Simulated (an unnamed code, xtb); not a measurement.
Molecule: N-dibromoboranyl-N-methylmethanamine, C₂H₆BBr₂N, net charge 0, singlet state. SMILES: CN(B(Br)Br)C

Atoms: C1, N2, C3, B4, Br5, Br6, H7, H8, H9, H10, H11, H12. Bonds: C1-N2, C1-H7, C1-H8, C1-H9, N2-C3, N2-B4, C3-H10, C3-H11, C3-H12, B4-Br5, B4-Br6.

Optimised bond lengths (Å) and angles (degrees) at several levels: GFN-FF with xtb; SVWN5/def2-TZVP with the unnamed code; r2SCAN/def2-TZVP with the unnamed code; PBE0/def2-TZVP with the unnamed code; wB97X-V/def2-TZVP with the unnamed code.

```json
[
 {"coordinate": "C1-N2", "GFN-FF": "1.445", "SVWN5/def2-TZVP": "1.438", "r2SCAN/def2-TZVP": "1.458", "PBE0/def2-TZVP": "1.450", "wB97X-V/def2-TZVP": "1.459"},
 {"coordinate": "C1-H7", "GFN-FF": "1.088", "SVWN5/def2-TZVP": "1.106", "r2SCAN/def2-TZVP": "1.095", "PBE0/def2-TZVP": "1.095", "wB97X-V/def2-TZVP": "1.096"},
 {"coordinate": "C1-H9", "GFN-FF": "1.088", "SVWN5/def2-TZVP": "1.098", "r2SCAN/def2-TZVP": "1.086", "PBE0/def2-TZVP": "1.086", "wB97X-V/def2-TZVP": "1.087"},
 {"coordinate": "N2-C3", "GFN-FF": "1.445", "SVWN5/def2-TZVP": "1.438", "r2SCAN/def2-TZVP": "1.458", "PBE0/def2-TZVP": "1.450", "wB97X-V/def2-TZVP": "1.459"},
 {"coordinate": "N2-B4", "GFN-FF": "1.386", "SVWN5/def2-TZVP": "1.386", "r2SCAN/def2-TZVP": "1.390", "PBE0/def2-TZVP": "1.386", "wB97X-V/def2-TZVP": "1.387"},
 {"coordinate": "B4-Br5", "GFN-FF": "1.991", "SVWN5/def2-TZVP": "1.918", "r2SCAN/def2-TZVP": "1.938", "PBE0/def2-TZVP": "1.934", "wB97X-V/def2-TZVP": "1.936"},
 {"coordinate": "N2-C1-H7", "GFN-FF": "110.2", "SVWN5/def2-TZVP": "110.2", "r2SCAN/def2-TZVP": "109.8", "PBE0/def2-TZVP": "110.1", "wB97X-V/def2-TZVP": "109.8"},
 {"coordinate": "N2-C1-H9", "GFN-FF": "110.2", "SVWN5/def2-TZVP": "110.6", "r2SCAN/def2-TZVP": "110.8", "PBE0/def2-TZVP": "110.9", "wB97X-V/def2-TZVP": "111.0"}
]
```
